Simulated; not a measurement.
The numbers below are computed, except where a source is named.
Ra I, configuration [Rn] 7s2 (the NIST ground configuration).

Code: a radial shooting solver on a logarithmic mesh with Libxc functionals. Model: scalar-relativistic Kohn-Sham, r2SCAN, spin-unpolarised, spherical densities, finite nucleus; meta-GGA in the generalised Kohn-Sham scheme; Fermi nuclear charge, rms radius 5.7211 fm.

Energy parts (hartree):
total: -24965.9348
kinetic: 28833.8863
electron-nucleus: -62763.5716
Hartree: 9400.4531
exchange-correlation: -436.7027

Orbitals (lengths in bohr, moments of r in powers of bohr; r(max) is where P^2 peaks):
orbital  occ.  eigenvalue (hartree)       <r^4>    r(max)
1s          2             -3830.825   2.477e-07  0.008783
2s          2             -705.3124  0.00003463   0.05164
2p          6             -594.4462  0.00003028   0.04363
3s          2             -175.4709    0.001225    0.1458
3p          6             -144.2027    0.001420    0.1475
3d         10             -115.0790    0.001095    0.1205
4s          2             -43.35592     0.02545    0.3259
4p          6             -33.08499     0.03471    0.3460
4d         10             -22.03976     0.04476    0.3501
4f         14             -10.12293     0.05776    0.3088
5s          2              -9.05793      0.5109    0.6898
5p          6              -5.99608      0.8489    0.7652
5d         10              -2.60257       1.991    0.8801
6s          2              -1.32292       14.72     1.525
6p          6              -0.63408       38.02     1.833
7s          2              -0.12220        1040     4.161

The highest occupied level is 7s at -3.325 eV. The density falls to 0.001 e/bohr^3 at r = 5.55 bohr. The electron density at the nucleus is 4.846e+06 e/bohr^3 (large components only). Summed over all electrons, <r^2> = 111.4 bohr^2, which gives a Langevin (diamagnetic) susceptibility term of -88.2 x 10^-6 cm^3/mol. For comparison, the ionisation energy in NIST's Atomic Spectra Database is 5.278 eV (measured). In exact Kohn-Sham theory the highest level is minus the ionisation energy, but local and semilocal functionals leave it too shallow, through self-interaction and a potential that decays too fast; potentials with the right tail come closer.

Beside tabulated values, note that scalar-relativistic runs lack spin-orbit coupling.

Cost: the calculation behind this took 0.2 s of wall time on one thread (processor not recorded).
